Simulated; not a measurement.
Results of a calculation; reference values are marked as such.
Th LXVIII, configuration [Ar] 3d5 (the NIST ground configuration). Code: a radial shooting solver on a logarithmic mesh with Libxc functionals. Model: scalar-relativistic Kohn-Sham, PBE, spin-polarised, spherical densities, finite nucleus; open shells are filled with parallel spins first (spin-orbit coupling, left out, can overturn this in heavy ions); Fermi nuclear charge, rms radius 5.7848 fm.

Unscreened Slater integrals over Kohn-Sham orbitals (hartree). They are taken over the spin-up orbitals. Empty in this configuration: 4s.

\begin{tabular}{lr}
integral & value \\ \hline
F0(3d,3d) & 6.7929 \\
F2(3d,3d) & 3.5112 \\
F4(3d,3d) & 2.2715 \\
F0(3d,3p) & 6.3218 \\
F2(3d,3p) & 3.0327 \\
G1(3d,3p) & 3.2325 \\
G3(3d,3p) & 2.1670 \\
F0(3d,3s) & 6.3638 \\
G2(3d,3s) & 2.6183 \\
F0(3d,2p) & 8.5981 \\
F2(3d,2p) & 2.5994 \\
G1(3d,2p) & 2.4508 \\
G3(3d,2p) & 1.4105 \\
F0(3d,4s) & 3.9569 \\
G2(3d,4s) & 0.39368 \\
F0(3p,3p) & 6.0562 \\
F2(3p,3p) & 3.0158 \\
F0(3p,3s) & 6.0786 \\
G1(3p,3s) & 3.9610 \\
F0(3p,2p) & 8.0436 \\
F2(3p,2p) & 2.0515 \\
G0(3p,2p) & 0.83134 \\
G2(3p,2p) & 0.91608 \\
F0(3p,4s) & 3.8795 \\
G1(3p,4s) & 0.41316 \\
F0(3s,3s) & 6.1152 \\
F0(3s,2p) & 7.9904 \\
G1(3s,2p) & 0.83846 \\
F0(3s,4s) & 3.8870 \\
G0(3s,4s) & 0.31806 \\
F0(2p,2p) & 16.718 \\
F2(2p,2p) & 7.8552 \\
F0(2p,4s) & 4.4828 \\
G1(2p,4s) & 0.25383 \\
F0(4s,4s) & 3.1757 \\
\end{tabular}

Derived for the open shells (J is the average intra-shell exchange parameter used in DFT+U). 3d: Racah B = F2/49 - 5 F4/441 = 0.04590 hartree, C = 35 F4/441 = 0.1803 hartree, C/B = 3.93, F4/F2 = 0.647, J = (F2 + F4)/14 = 0.4130 hartree.

The run behind this took 0.14 s on one thread (processor not recorded).
